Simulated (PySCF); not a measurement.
In(F)(Cl)2(OH2) (Cl2FH2InO), SMILES O.[F][In]([Cl])[Cl] (of its parts, which are bonded in the computed structure), neutral, multiplicity 1.

Coordinates come from a PBE0-D3(BJ)/def2-SVP optimisation. The structure was generated by enumeration; whether it is a known compound was not checked. The def2 effective core potentials stand for the cores of In; spin–orbit coupling is left out.

Two levels are set side by side: TDA-PBE/def2-SVPD (PySCF) and TDA-PBE0/def2-SVPD (PySCF). Vertical, same geometry. The lowest singlet is HOMO→LUMO 94 % with PBE and HOMO→LUMO 90 % with the other functional; states are paired by order. Differences are taken from unrounded values.

```
quantity                              TDA-PBE
------------------------------------  -------
lowest singlet excitation (eV)           4.55
lowest triplet excitation (TDA) (eV)     4.21
```

Task: These are the TDA-PBE values. What does TDA-PBE0 give? (An estimate is asked for; the answer gives what the named calculation found.)

Result: 
| quantity | TDA-PBE0 | TDA-PBE minus TDA-PBE0 |
|---|---|---|
| lowest singlet excitation (eV) | 5.33 | -0.79 |
| lowest triplet excitation (TDA) (eV) | 4.92 | -0.70 |

Functionals without exact exchange tend to place singlet excitations lower, as here. Differences between two approximate levels are no errors against the true value.

Rough cost on one machine, each run with all the roots and properties that it gave: TDA-PBE0 against TDA-PBE about 3 times.
